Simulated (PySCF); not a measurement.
The same groups moved round the core (quinoline boryl). All species are isolated molecules in the gas phase. One relaxed conformer stands for each flexible species; it need not be the lowest. Strings in code marks are SMILES.

Computed with PBE-D3(BJ)/def2-TZVP // B3LYP-D3(BJ)/def2-SVP in PySCF. Excitations are Tamm–Dancoff values on a coarser integration grid. The basis has no diffuse functions, so Rydberg states are missing or too high.

```
species                S1 excitation (TDA) (eV)  LUMO (eV)
---------------------  ------------------------  ---------
`c1c2ccc(nc2ccc1)B`                        2.62      -3.36
`Bc1ccc2cccnc2c1`                          2.95      -3.25
`c1cnc2c(cc(cc2)B)c1`                      2.91      -3.25
`Bc1cccc2cccnc12`                          2.72      -3.13
`Bc1cccc2ncccc12`                          2.80      -3.26
`c1cccc2nccc(c12)B`                        2.67      -3.54
`n1cc(cc2c1cccc2)B`                        2.70      -3.30
```
